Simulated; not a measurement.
All-electron atom: Be+ in [He] 2s1.

Calculated with a radial shooting solver on a logarithmic mesh with Libxc functionals: Dirac Kohn-Sham, BLYP, spin-unpolarised, spherical densities, point nucleus.

Energy parts (eV):
total: -389.602
kinetic: 388.313
electron-nucleus: -867.359
Hartree: 158.410
exchange-correlation: -68.965

Orbitals (lengths in bohr, moments of r in powers of bohr; <r^-3> diverges for s and p1/2; r(max) is where P^2 peaks; r(90%) holds 90 % of the orbital's charge):
orbital,occ.,eigenvalue (eV),<r^4>,<r^-3>,r(max),r(90%),small-component weight
1s1/2,2,-118.1721,0.1560,-,0.2654,0.758,1.80e-04
2s1/2,1,-13.6386,67.30,-,1.865,3.56,2.05e-05

The highest occupied level is 2s1/2 at -13.639 eV. For comparison, the ionisation energy in NIST's Atomic Spectra Database is 18.211 eV (measured). In exact Kohn-Sham theory the highest level is minus the ionisation energy, but local and semilocal functionals leave it too shallow, through self-interaction and a potential that decays too fast; potentials with the right tail come closer. Summed over all electrons, <r^2> = 6.645 bohr^2, which gives a Langevin (diamagnetic) susceptibility term of -5.26 x 10^-6 cm^3/mol. The density falls to 0.001 e/bohr^3 at r = 3.46 bohr.

Beside tabulated values, note that spin-unpolarised runs miss the spin-polarisation part of the exchange energy of open shells.

Time and hardware: the run behind this took 0.04 s of wall time on one thread (processor not recorded).
